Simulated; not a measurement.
Input (B3LYP-D3(BJ)/def2-TZVP):

Input:
```yaml
crystal:
  periodic: [false, false, false]
  atoms:
    - {symbol: Sc, position_ang: [-0.00980569, -0.02361698, -0.01853531]}
    - {symbol: Br, position_ang: [-0.23285708, 1.89448046, -1.56903868]}
    - {symbol: Br, position_ang: [0.21324700, -1.94193221, 1.53213307]}
basis:
  gaussian:
    orbitals: def2-TZVP
hamiltonian:
  xc: b3lyp
  dispersion: d3bj
total_charge: 1
relax: {f_tol: 0.002, max_steps: 150}
```

End of the output:

```
the calculation of the forces begins
reference -160790.95735652 eV, -5908.9586948268 hartree; 45, 45 occupied and 96, 96 virtual orbitals, 1161 factors
relax step  20: F+E_penalty+E_count = -160791.14250311 eV  Δ(F+E_penalty+E_count) = -7.261e-5 eV  max|allowed force component| = 1.585e-3 eV/Å  Δτ_max = 0.0016 Å  (27 SCF iters, accepted)
integrals: 0.10 GiB planned
1161 factors; integrals over basis functions are off by at most 2.7e-4 eV
mean field: 0.84 GiB planned
mean field evaluation 160: about -160787.0245 eV, gradient 4.3e1 eV
mean field -160790.95711963 eV, -5908.9586861211 hartree, gradient 7.5e-6 eV, S^2 0.000000; 1 other end points of the search recorded, 0 dependent functions left out
the calculation of the forces begins
reference -160790.95735652 eV, -5908.9586948268 hartree; 45, 45 occupied and 96, 96 virtual orbitals, 1161 factors
Total energy: -160791.14274001 eV, -5908.9655075443 hartree
Atom 0 at     0.778299     0.215035     0.163488 Å, force    -0.001585    -0.000485    -0.000363 eV/Å
Atom 1 at    -0.582042     1.389472    -1.348274 Å, force     0.000848    -0.000252     0.000580 eV/Å
Atom 2 at    -0.225673    -1.675576     1.129345 Å, force     0.000737     0.000737    -0.000217 eV/Å
Dipole moment:     1.315383     0.398443     0.303712 e Å
```
